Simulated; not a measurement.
Relaxation of WO2Cl2 (start shape: trigonal monopyramidal, Cl at the apex). Method: B3LYP (VWN5)/def2-TZVP with def2 ECPs, restricted.

Input:
```yaml
crystal:
  periodic: [false, false, false]
  atoms:
    - { symbol: W, position_ang: [-0.121, 0.0, -0.5435] }
    - { symbol: Cl, position_ang: [-0.121, 0.0, 2.1738] }
    - { symbol: Cl, position_ang: [2.5962, 0.0, -0.5435] }
    - { symbol: O, position_ang: [-1.1771, 1.8291, -0.5435] }
    - { symbol: O, position_ang: [-1.1771, -1.8291, -0.5435] }
basis:
  gaussian: { orbitals: def2-TZVP }
hamiltonian:
  xc: b3lyp5
magnetization:
  spin_polarized: false
relax:
  f_tol: 0.004
  max_steps: 150
  escape_saddle: false
```

Output:

```
[...]
integrals: 0.11 GiB planned
1221 factors; their error is unknown
mean field: 0.86 GiB planned
mean field evaluation 1: about -30916.5196 eV, gradient 1.3e2 eV
mean field evaluation 2: about -30331.9954 eV, gradient 4.2e2 eV
mean field evaluation 4: about -30772.9728 eV, gradient 2.8e2 eV
mean field evaluation 8: about -30959.9711 eV, gradient 8.0e-1 eV
mean field -30960.05450583 eV, -1137.7610176107 hartree, gradient 1.8e-5 eV, S^2 0.000000; 0 other end points of the search recorded, 0 dependent functions left out
the calculation of the forces begins
reference -30960.05477848 eV, -1137.7610276302 hartree; 32, 32 occupied and 144, 144 virtual orbitals, 1221 factors
relax step   1: F+E_penalty+E_count = -30960.05450583 eV  Δ(F+E_penalty+E_count) = +0.000e0 eV  max|allowed force component| = 7.891e0 eV/Å  Δτ_max = 0.0000 Å  (65 SCF iters, accepted)
these checks for a lower state are left out or cut short: starts, cluster_reference, orbital_swaps, neighbouring_geometries, increment
integrals: 0.11 GiB planned
1221 factors; their error is unknown
mean field: 0.88 GiB planned
mean field evaluation 16: about -30963.6278 eV, gradient 1.8e2 eV
mean field -30964.77569323 eV, -1137.9345180475 hartree, gradient 1.8e-5 eV, S^2 0.000000; 0 other end points of the search recorded, 0 dependent functions left out
the calculation of the forces begins
reference -30964.77595866 eV, -1137.9345278020 hartree; 32, 32 occupied and 144, 144 virtual orbitals, 1221 factors
relax step   2: F+E_penalty+E_count = -30964.77569323 eV  Δ(F+E_penalty+E_count) = -4.721e0 eV  max|allowed force component| = 6.430e0 eV/Å  Δτ_max = 0.1949 Å  (50 SCF iters, accepted)
these checks for a lower state are left out or cut short: starts, cluster_reference, orbital_swaps, neighbouring_geometries, increment
integrals: 0.11 GiB planned
1221 factors; their error is unknown
mean field: 0.91 GiB planned
mean field evaluation 32: about -30967.4440 eV, gradient 6.2e-4 eV
mean field -30967.44396245 eV, -1138.0325751325 hartree, gradient 1.6e-5 eV, S^2 0.000000; 0 other end points of the search recorded, 0 dependent functions left out
the calculation of the forces begins
reference -30967.44422033 eV, -1138.0325846094 hartree; 32, 32 occupied and 144, 144 virtual orbitals, 1221 factors
relax step   3: F+E_penalty+E_count = -30967.44396245 eV  Δ(F+E_penalty+E_count) = -2.668e0 eV  max|allowed force component| = 3.781e0 eV/Å  Δτ_max = 0.1949 Å  (44 SCF iters, accepted)
these checks for a lower state are left out or cut short: starts, cluster_reference, orbital_swaps, neighbouring_geometries, increment
integrals: 0.11 GiB planned
1221 factors; their error is unknown
mean field: 0.92 GiB planned
mean field -30968.37928012 eV, -1138.0669474230 hartree, gradient 2.6e-5 eV, S^2 0.000000; 0 other end points of the search recorded, 0 dependent functions left out
the calculation of the forces begins
reference -30968.37953508 eV, -1138.0669567927 hartree; 32, 32 occupied and 144, 144 virtual orbitals, 1221 factors
relax step   4: F+E_penalty+E_count = -30968.37928012 eV  Δ(F+E_penalty+E_count) = -9.353e-1 eV  max|allowed force component| = 1.503e0 eV/Å  Δτ_max = 0.1938 Å  (42 SCF iters, accepted)
these checks for a lower state are left out or cut short: starts, cluster_reference, orbital_swaps, neighbouring_geometries, increment
integrals: 0.11 GiB planned
1221 factors; their error is unknown
mean field: 0.92 GiB planned
mean field -30968.61538476 eV, -1138.0756241084 hartree, gradient 2.1e-5 eV, S^2 0.000000; 0 other end points of the search recorded, 0 dependent functions left out
the calculation of the forces begins
reference -30968.61563986 eV, -1138.0756334831 hartree; 32, 32 occupied and 144, 144 virtual orbitals, 1221 factors
relax step   5: F+E_penalty+E_count = -30968.61538476 eV  Δ(F+E_penalty+E_count) = -2.361e-1 eV  max|allowed force component| = 3.004e-1 eV/Å  Δτ_max = 0.1749 Å  (45 SCF iters, accepted)
these checks for a lower state are left out or cut short: starts, cluster_reference, orbital_swaps, neighbouring_geometries, increment
integrals: 0.11 GiB planned
1221 factors; their error is unknown
mean field: 0.93 GiB planned
mean field -30968.62484509 eV, -1138.0759717692 hartree, gradient 2.1e-5 eV, S^2 0.000000; 0 other end points of the search recorded, 0 dependent functions left out
the calculation of the forces begins
reference -30968.62510050 eV, -1138.0759811553 hartree; 32, 32 occupied and 144, 144 virtual orbitals, 1221 factors
relax step   6: F+E_penalty+E_count = -30968.62484509 eV  Δ(F+E_penalty+E_count) = -9.460e-3 eV  max|allowed force component| = 6.012e-2 eV/Å  Δτ_max = 0.0261 Å  (35 SCF iters, accepted)
these checks for a lower state are left out or cut short: starts, cluster_reference, orbital_swaps, neighbouring_geometries, increment
integrals: 0.11 GiB planned
1221 factors; their error is unknown
mean field: 0.93 GiB planned
mean field evaluation 64: about -30968.5470 eV, gradient 7.3e0 eV
mean field -30968.62639827 eV, -1138.0760288476 hartree, gradient 1.4e-5 eV, S^2 0.000000; 0 other end points of the search recorded, 0 dependent functions left out
the calculation of the forces begins
reference -30968.62665375 eV, -1138.0760382364 hartree; 32, 32 occupied and 144, 144 virtual orbitals, 1221 factors
relax step   7: F+E_penalty+E_count = -30968.62639827 eV  Δ(F+E_penalty+E_count) = -1.553e-3 eV  max|allowed force component| = 6.393e-2 eV/Å  Δτ_max = 0.0239 Å  (34 SCF iters, accepted)
these checks for a lower state are left out or cut short: starts, cluster_reference, orbital_swaps, neighbouring_geometries, increment
integrals: 0.11 GiB planned
1221 factors; their error is unknown
mean field: 0.93 GiB planned
mean field -30968.62647962 eV, -1138.0760318372 hartree, gradient 2.2e-5 eV, S^2 0.000000; 0 other end points of the search recorded, 0 dependent functions left out
the calculation of the forces begins
reference -30968.62673513 eV, -1138.0760412270 hartree; 32, 32 occupied and 144, 144 virtual orbitals, 1221 factors
relax step   8: F+E_penalty+E_count = -30968.62647962 eV  Δ(F+E_penalty+E_count) = -8.135e-5 eV  max|allowed force component| = 1.319e-3 eV/Å  Δτ_max = 0.0018 Å  (36 SCF iters, accepted)
integrals: 0.11 GiB planned
1221 factors; their error is unknown
mean field: 0.93 GiB planned
mean field evaluation 96: about -30968.6265 eV, gradient 1.4e-3 eV
mean field -30968.62647962 eV, -1138.0760318372 hartree, gradient 2.2e-5 eV, S^2 0.000000; 1 other end points of the search recorded, 0 dependent functions left out
the calculation of the forces begins
reference -30968.62673513 eV, -1138.0760412269 hartree; 32, 32 occupied and 144, 144 virtual orbitals, 1221 factors
Total energy: -30968.62673513 eV, -1138.0760412269 hartree
Atom 0 at    -0.074702    -0.000000    -0.058419 Å, force     0.000235    -0.000000     0.001319 eV/Å
Atom 1 at    -0.255761     0.000000     2.207873 Å, force     0.000156     0.000000     0.000230 eV/Å
Atom 2 at     2.079812    -0.000000    -0.784139 Å, force     0.001229     0.000000    -0.000245 eV/Å
Atom 3 at    -0.874674     1.369508    -0.682758 Å, force    -0.000810     0.000893    -0.000652 eV/Å
Atom 4 at    -0.874674    -1.369508    -0.682758 Å, force    -0.000810    -0.000893    -0.000652 eV/Å
Dipole moment:     0.321442    -0.000000     0.250762 e Å
```

Vibrations at the relaxed geometry, end of the output:

```
integrals: 0.11 GiB planned
1221 factors; their error is unknown
mean field: 0.92 GiB planned
mean field -30968.62641106 eV, -1138.0760293174 hartree, gradient 1.3e-6 eV, S^2 0.000000; 0 other end points of the search recorded, 0 dependent functions left out
the calculation of the forces begins
reference -30968.62666701 eV, -1138.0760387236 hartree; 32, 32 occupied and 144, 144 virtual orbitals, 1221 factors
Total energy: -30968.62669635 eV, -1138.0760398016 hartree
Atom 0 at    -0.074702     0.000000    -0.058419 Å, force    -0.000137     0.000000     0.001977 eV/Å
Atom 1 at    -0.255761     0.000000     2.207873 Å, force     0.000313    -0.000000     0.000222 eV/Å
Atom 2 at     2.079813     0.000000    -0.784138 Å, force     0.001258    -0.000000    -0.000348 eV/Å
Atom 3 at    -0.874674     1.369508    -0.682758 Å, force    -0.000717     0.001050    -0.000925 eV/Å
Atom 4 at    -0.874674    -1.369508    -0.682758 Å, force    -0.000717    -0.001050    -0.000925 eV/Å
Dipole moment:     0.321445     0.000000     0.250760 e Å
Vibrations: 114.46 165.82 214.18 232.26 342.08 415.88 419.79 998.18 1040.41 cm⁻¹, zero-point energy 0.244440 eV
```

Outcome: the intended bonds are there, in a shape that is tetrahedral; minimum. Spin–orbit coupling is left out, which matters for heavy atoms. Bonds are judged by distance (1.2 times the sum of covalent radii, 1.32 for bridging hydrogen, 1.5 where pieces are held stiffly; atoms across a flat four-ring of two O, N, S or halogen bridges, and doubly bridged s-block atoms, are not joined).
